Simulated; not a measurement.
Reaction R1 → P1 + P2, each structure at its B3LYP-D3(BJ)/def2-TZVP stationary point, reached from a drawn start (curvature not checked).
R1, CF6Si (SMILES F[C]F.F[Si](F)(F)F) (charge 0, multiplicity 1, Z-matrix in Å and degrees):
```
Si
F 1 1.5679
F 1 1.5681 2 111.03
F 1 1.5683 2 110.99 3 123.95
F 1 1.5722 2 107.90 4 118.02
C 2 3.1558 1 79.79 3 -61.96
F 6 1.2994 2 100.23 1 -167.66
F 6 1.2995 7 105.27 2 173.38
```
P1: SiF4 (SMILES F[Si](F)(F)F), charge 0, multiplicity 1.
P2: CF2 (SMILES F[C]F), charge 0, multiplicity 1.

P less R. No zero-point or thermal terms. One arrangement of each flexible species, with no search for the lowest. No counterpoise correction.

Frozen-core correlation throughout. CBS(a, b) extrapolates the correlation energy as X⁻³ and adds the Hartree–Fock energy of set b.

Codes used: unnamed code (Gaussian orbitals). Each number belongs to the level named beside it.

Question: Predict the reaction energy from MP2/CBS(aug-cc-pV(T+d)Z, aug-cc-pV(Q+d)Z) + ΔCCSD(T)/aug-cc-pV(D+d)Z.

Answer: 108 meV

Question: Give the reaction energy at the level B97M-V/def2-TZVPPD.

Answer: 122 meV

Question: What is the computed reaction energy (SVWN5/def2-TZVPPD)?

Answer: 200 meV

The program is a first-principles code.
